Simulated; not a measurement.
O2+, 6 electrons, occupied as [He] 2s2 2p1 3s1 (not the ground configuration). All-electron calculation, non-relativistic Kohn-Sham, r2SCAN, spin-polarised, spherical densities, point nucleus; open shells are filled with parallel spins first; meta-GGA in the generalised Kohn-Sham scheme. Program: a radial shooting solver on a logarithmic mesh with Libxc functionals.

X-ray form factor f0, the Fourier transform of the density (f0(0) = 6):

| sin(theta)/lambda (1/angstrom) | f0 (electrons) |
|---|---|
| 0.05 | 5.777 |
| 0.1 | 5.241 |
| 0.15 | 4.642 |
| 0.2 | 4.134 |
| 0.25 | 3.727 |
| 0.3 | 3.378 |
| 0.4 | 2.764 |
| 0.5 | 2.269 |
| 0.6 | 1.924 |
| 0.8 | 1.559 |
| 1 | 1.380 |
| 1.25 | 1.199 |
| 1.5 | 1.018 |
| 2 | 0.691 |

Cost: the run behind this needed 0.07 s (wall time) on one thread (processor not recorded).
